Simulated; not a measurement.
**A geometry optimisation of CH2CuFO2 with PBE0-D3(BJ)/pcseg-1**

The starting geometry of this gas-phase singlet was optimised with GFN2-xTB.

```xyz
7

C    -3.0758   -2.6935    1.0725
Cu   -0.7928   -1.8498    2.2455
F     0.7574   -1.2227    2.3927
O    -2.5867   -2.3989   -0.1251
O    -2.4442   -2.5151    2.1012
H    -3.1831   -2.5847   -0.8640
H    -4.0879   -3.1100    1.1163
```

Predict what becomes of its bonds when it is optimised with PBE0-D3(BJ)/pcseg-1.

It keeps its bonds.

The energy falls by 0.20 eV over 9 steps:

```csv
step,E − E(last) (eV)
1,0.196
2,0.077
3,0.027
4,0.003
5,0.003
6,0.000
7,0.000
8,0.000
9,0.000
```

Final geometry (Å):

```yaml
atoms:
  - { symbol: C, position_ang: [-3.1110, -2.7047, 1.0395] }
  - { symbol: Cu, position_ang: [-0.7170, -1.8189, 2.2659] }
  - { symbol: F, position_ang: [0.9078, -1.1709, 2.4994] }
  - { symbol: O, position_ang: [-2.6244, -2.4120, -0.1486] }
  - { symbol: O, position_ang: [-2.4774, -2.5245, 2.0567] }
  - { symbol: H, position_ang: [-3.2626, -2.6189, -0.8491] }
  - { symbol: H, position_ang: [-4.1284, -3.1249, 1.0754] }
```

The end wasn't checked by frequencies. Run with an electronic-structure code, 38 s on 1 thread of Arm Neoverse V1, on a shared host.
